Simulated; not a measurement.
Lv I, 116 electrons, occupied as [Rn] 5f14 6d10 7p4 6f2 (a chosen configuration; the ground configuration is not known).

All-electron calculation, Dirac Kohn-Sham, PBE, spin-unpolarised, spherical densities, point nucleus; open shells fill j = l - 1/2 first. Program: a radial shooting solver on a logarithmic mesh with Libxc functionals.

Energy parts (Ry):
total: -105027.2081
kinetic: 163193.9218
electron-nucleus: -303319.8278
Hartree: 36622.9909
exchange-correlation: -1524.2931

Orbitals (lengths in bohr, moments of r in powers of bohr):
| orbital | occ. | eigenvalue (Ry) | <r> |
|---|---|---|---|
| 1s1/2 | 2 | -15699.15 | 0.009004 |
| 2s1/2 | 2 | -3252.736 | 0.03703 |
| 2p1/2 | 2 | -3149.513 | 0.02852 |
| 2p3/2 | 4 | -2160.913 | 0.04282 |
| 3s1/2 | 2 | -879.0447 | 0.09917 |
| 3p1/2 | 2 | -834.4481 | 0.09170 |
| 3p3/2 | 4 | -593.5120 | 0.1172 |
| 3d3/2 | 4 | -534.0441 | 0.09967 |
| 3d5/2 | 6 | -495.3920 | 0.1064 |
| 4s1/2 | 2 | -256.8012 | 0.2132 |
| 4p1/2 | 2 | -235.9264 | 0.2092 |
| 4p3/2 | 4 | -166.4349 | 0.2553 |
| 4d3/2 | 4 | -137.2639 | 0.2463 |
| 4d5/2 | 6 | -126.6570 | 0.2580 |
| 4f5/2 | 6 | -88.48826 | 0.2369 |
| 4f7/2 | 8 | -85.33123 | 0.2424 |
| 5s1/2 | 2 | -70.23514 | 0.4197 |
| 5p1/2 | 2 | -60.98413 | 0.4264 |
| 5p3/2 | 4 | -40.56963 | 0.5148 |
| 5d3/2 | 4 | -28.06856 | 0.5398 |
| 5d5/2 | 6 | -25.29507 | 0.5648 |
| 5f5/2 | 6 | -10.37189 | 0.6348 |
| 5f7/2 | 8 | -9.74604 | 0.6496 |
| 6s1/2 | 2 | -15.05448 | 0.8383 |
| 6p1/2 | 2 | -11.60502 | 0.8885 |
| 6p3/2 | 4 | -6.93088 | 1.106 |
| 6d3/2 | 4 | -3.05411 | 1.342 |
| 6d5/2 | 6 | -2.63234 | 1.426 |
| 6f5/2 | 2 | -0.03790 | 9.340 |
| 6f7/2 | 0 | -0.03670 | 9.632 |
| 7p1/2 | 2 | -1.52705 | 2.168 |
| 7p3/2 | 2 | -0.89165 | 2.822 |

The highest occupied level is 6f5/2 at -0.516 eV. The density falls to 0.001 e/bohr^3 at r = 4.66 bohr. Summed over all electrons, <r^2> = 286.8 bohr^2, which gives a Langevin (diamagnetic) susceptibility term of -227 x 10^-6 cm^3/mol.

Time and hardware: the calculation behind this took 0.32 s (wall time) on one thread (processor not recorded).
